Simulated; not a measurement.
The gradient vanishes at this geometry of C2H8AlN, reached from a start meant as C2H8AlN.

```xyz
12

N     -1.0673     0.7398     0.4945
C     -0.4800    -0.5763     0.0928
C      0.3335    -0.3531    -1.1836
Al     1.5024    -0.4108     0.4038
H     -1.6555     1.1721    -0.2278
H     -0.2603     1.3597     0.6831
H     -1.5970     0.6626     1.3595
H     -1.2743    -1.3210     0.0914
H      0.3704    -1.2611    -1.7853
H      0.0370     0.4917    -1.8136
H      2.5637    -1.5442     0.7341
H      1.5272     1.0406     1.1511
```
Charge 0, spin multiplicity 1.

### Question
Is this stationary point a minimum or a saddle point for PBE0/def2-TZVP, restricted? Give the evidence from the Hessian.

### Answer
Minimum. Vibrational wavenumbers (cm⁻¹): 228, 309, 332, 376, 469, 542 (the lowest ones). Another start of this set ends 188.9 kJ/mol lower at this level (AlH4N + C2H4, closest contact C···Al 2.62 Å; Cs).
